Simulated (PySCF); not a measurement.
# Structure revision by computed shifts

A compound C$_{6}$H$_{9}$FOSi gives the data below (simulated from a calculation) and was assigned the structure `C[SiH](C)c1occc1F`.

13C{1H} NMR (computed): δ 143.9 (CH), 134.2 (CH), 80.8 (C), 78.2 (C), 6.1 (CH2), 4.9 (CH3).

1H NMR (600 MHz, computed): δ 6.58 (m, 1H), 5.81 (m, 1H), 5.13 (t, 2H), 2.07 (t, 2H), 1.92 (s, 3H).

- shielding tensors at PBE0/pcSseg-1 (GIAO)
- GFN2-xTB structure
- program: PySCF 2.14.0 with density-fitted response routines
- equivalent nuclei averaged, gas phase, one computed conformer, non-relativistic Hamiltonian

Chemical shifts δ = σref − σ; 1H (31.72 ppm), 13C (186.93 ppm) vs TMS, all at this level.

**Question.** Compare with the shifts computed for the proposed structure, pairing carbons in order of shift.

**Answer.** Atom-mapped SMILES (the numbers label the heavy atoms): `[CH3:1][SiH:2]([CH3:3])[c:4]1[o:5][cH:6][cH:7][c:8]1[F:9]`. Hydrogens are named by the atom that carries them.

| atom | computed for proposal | given list | difference |
| --- | --- | --- | --- |
| C8 | 174.0 | 143.9 | +30.1 |
| C6 | 150.7 | 134.2 | +16.5 |
| C4 | 143.8 | 80.8 | +63.0 |
| C7 | 108.6 | 78.2 | +30.4 |
| C1 | -3.8 | 6.1 | -9.9 |
| C3 | -3.8 | 4.9 | -8.7 |

The rms difference is 32.2 ppm and the largest +63.0 ppm at C4 (substituted aromatic carbon next to the ring oxygen). The proposal also would give 5 carbon signals, not 6. The carbon types in order of shift don't match either: C, CH, C, CH, CH3, CH3 for the proposal against CH, CH, C, C, CH2, CH3 in the data. The proposal doesn't fit.

**Question.** Which isomer fits?

**Answer.** `InChI=1S/C6H9FOSi/c1-2-3-6-9-8-5-4-7/h4-5H,6,9H2,1H3/b5-4-`.

Carbon types of the structure: 2 × C, 2 × CH, 1 × CH2, 1 × CH3, leaving 2 H on heteroatoms. δC 143.9: β carbon of an enol-ether or enamine type C=C. δC 134.2: alkene carbon bearing oxygen; the olefinic region. δC 80.8, 78.2: alkyne carbon; the triple bond shields along its axis, which puts it between sp3 and sp2 carbons. δC 4.9: propargylic methyl carbon; aliphatic region, no heteroatom directly attached.

Other isomers checked: C=C[C@@H]1C(=C)[C@@H]1O[SiH2]F (rms 34.2 ppm).

The data come from this structure; uniqueness wasn't tested.

Splittings by 19F in the carbon and heteronuclear signals aren't shown, as no couplings were computed. Shifts are as computed. Against solution values, carbons near 30 ppm lie about +3 ppm off and those near 130 ppm about +5 ppm. Of 1211 compounds with measured shifts, 218 miss one by over three times the rms of a fit or turn the order of signals round; such compounds aren't used in these exercises. Multiplicities follow the n + 1 count of equivalent neighbours, as no J values were calculated; m marks all less simple cases, F and P coupling included.

Run times: 3 timed runs behind this (PBE0/pcSseg-1 NMR shielding; inputs of 18 atoms) took 57 to 99 s of wall time each, on one thread of Arm Neoverse N1 or Intel Xeon at 2.5 GHz. The hosts were shared with other jobs, which can slow a run.
